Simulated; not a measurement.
Fractional charge and spin in the 6p shell of plutonium: the spin-up occupation runs from 2 to 3 and the spin-down occupation from 2 to 3; the fullest corner is Pu, [Hg] 5f(up 3, down 3) 7s2 6p(up 3, down 3). Calculated with a radial shooting solver on a logarithmic mesh with Libxc functionals: scalar-relativistic Kohn-Sham, PBE, spin-polarised, spherical densities, finite nucleus; Fermi nuclear charge, rms radius of each element as measured or else 0.836 A^(1/3) + 0.57 fm. Energy (eV) minus the two flat planes that join the four corners (they meet along the diagonal where the two added fractions sum to one electron); zero is where a piecewise linear energy would lie.

down \ up,2,2.5,3
2,0.000,-1.280,0.000
2.5,-1.280,0.179,-1.128
3,0.000,-1.128,0.000

Corners above the fullest one (they belong to Pu+ and the next ion): (up 3, down 2) 26.717 eV, (up 2, down 3) 26.717 eV, (up 2, down 2) 63.825 eV. With half an added electron in each spin the energy lies 0.179 eV from the planes, and with half an added electron in spin up alone -1.280 eV. The planes are only a guide here: the flat-plane condition holds for ground states with one frontier orbital, while this shell lies below other occupied shells, so the corners above the fullest one are inner-hole states and not the ground states of those ions.

Time and hardware: 6 timed runs behind this took 0.47 s of wall time each, on one thread (processor not recorded).
